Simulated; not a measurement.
Reactions of `FCBCF`.

Calculated with an electronic-structure code (gas phase, PBE0-D4/def2-TZVP geometries, no zero-point term in ΔE). CBS: MP2 limit from def2 TZ/QZ plus the TZ coupled-cluster correction, frozen cores. This one scheme is used for every species. DFT in def2-TZVPP. def2 core potentials past Kr. For Sn outer-core shells are correlated without core-valence functions, which leaves a few kJ/mol of doubt a bond. Each species was taken in one conformer, which may not be the lowest. Close contacts that the SMILES don't draw, and that count in the energies: Al···F 2.14 Å in `FC[BH][AlH2]`.

```
                                                     reaction  CCSD(T)/CBS(def2) (kcal/mol)
                    `FCBCF` + `NB(F)Cl` → `FBCF` + `NB(Cl)CF`                           0.3
          `FCBCF` + `C=[CH][AlH2]` → `FC[BH][AlH2]` + `C=CCF`                             ?
                   `FCBCF` + `[AlH3]` → `FC[BH][AlH2]` + `CF`                           2.4
          `FCBCF` + `O[Si](O)(O)O` → `OBCF` + `O[Si](O)(O)CF`                          -0.2
  `FCBCF` + `[AlH2][NH][SiH3]` → `FC[BH][AlH2]` + `FCN[SiH3]`                          37.6
                        `FCBCF` + `BN=CF` → `BN=CBCF` + `FCF`                           0.6
`FCBCF` + `F[C@H]1O[C@@H]1Cl` → `FCBCl` + `FC[C@@H]1O[C@H]1F`                         -30.4
                  `FCBCF` + `FC[SiH3]` → `FBCF` + `FCC[SiH3]`                         -52.3
              `FCBCF` + `C[SiH](N)S` → `NBCF` + `C[SiH](S)CF`                             ?
           `FCBCF` + `F[CH2][SnH3]` → `FC[BH][SnH3]` + `FCCF`                             ?
```

Fill in the missing values. (An estimate is asked.)

Computed: `FCBCF` + `C=[CH][AlH2]` → `FC[BH][AlH2]` + `C=CCF`: +10.4 kcal/mol; `FCBCF` + `C[SiH](N)S` → `NBCF` + `C[SiH](S)CF`: -17.8 kcal/mol; `FCBCF` + `F[CH2][SnH3]` → `FC[BH][SnH3]` + `FCCF`: -2.8 kcal/mol.

Largest T1 diagnostic: 0.015, for `BN=CBCF`.

Wall times of runs on species here (4 to 12 atoms): PBE0-D4/def2-TZVPP single point (28 runs), 0.35 to 5 s each on 2 to 4 threads; PBE0-D4/def2-TZVP relaxation (28 runs), 1.1 to 66 s each on 2 to 4 threads; CCSD(T)/def2-TZVPP single point (28 runs), 0.85 s to 9.1 min each on 2 to 4 threads, plus one NVIDIA H100 GPU for 2 of the runs; PBE0-D4/def2-TZVP vibrational analysis (23 runs), 6 s to 4.1 min each on 2 to 4 threads. They ran on various AMD EPYC, Arm Neoverse and Intel Xeon processors (where recorded). Some hosts and some GPUs were shared, so the times are rough. The program was a development build.
